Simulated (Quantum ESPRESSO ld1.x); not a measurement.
Values are calculated unless marked as measured or tabulated.
The americium ion Am72+, configuration [Ar] 3d5.

Level of theory: scalar-relativistic Kohn-Sham, LDA (Slater exchange, VWN5 correlation), spin-polarised, spherical densities, point nucleus; open shells are filled with parallel spins first (ld1.x of Quantum ESPRESSO 7.5).

Energy parts (eV):
part                      energy
total                  -671896.9
kinetic                 828633.0
electron-nucleus      -1570439.9
Hartree                  77379.1
exchange-correlation     -7469.1

Orbitals (lengths in bohr, moments of r in powers of bohr; r(max) is where P^2 peaks):
orbital  occ.  eigenvalue (eV)  r(max)  <1/r>
1s up       1          -131190  0.0076  130.6
1s down     1          -131189  0.0076  130.6
2s up       1         -29272.8   0.046  30.90
2s down     1         -29241.1   0.046  30.93
2p up       3         -25016.0   0.039  25.28
2p down     3         -24988.0   0.039  25.30
3s up       1         -11061.4   0.128  11.84
3s down     1         -11021.7   0.128  11.82
3p up       3         -9858.30   0.130  10.28
3p down     3         -9820.15   0.130  10.25
3d up       5         -8992.13   0.105  9.502
3d down     0         -8945.27   0.105  9.486

The highest occupied level is 3d up at -8992.1 eV. Summed over all electrons, <r^2> = 0.2924 bohr^2, which gives a Langevin (diamagnetic) susceptibility term of -0.232 x 10^-6 cm^3/mol. The density falls to 0.001 e/bohr^3 at r = 0.47 bohr. For comparison, the ionisation energy in NIST's Atomic Spectra Database is 8950 eV (theoretical). In exact Kohn-Sham theory the highest level is minus the ionisation energy; the functional's error, spin-orbit coupling or QED terms that a run lacks, the filling of open shells and the uncertainty of a tabulated value can all part the two.

Beside tabulated values, note that scalar-relativistic runs lack spin-orbit coupling.

Cost: the calculation behind this took 0.76 s (wall time) on one thread (processor not recorded).
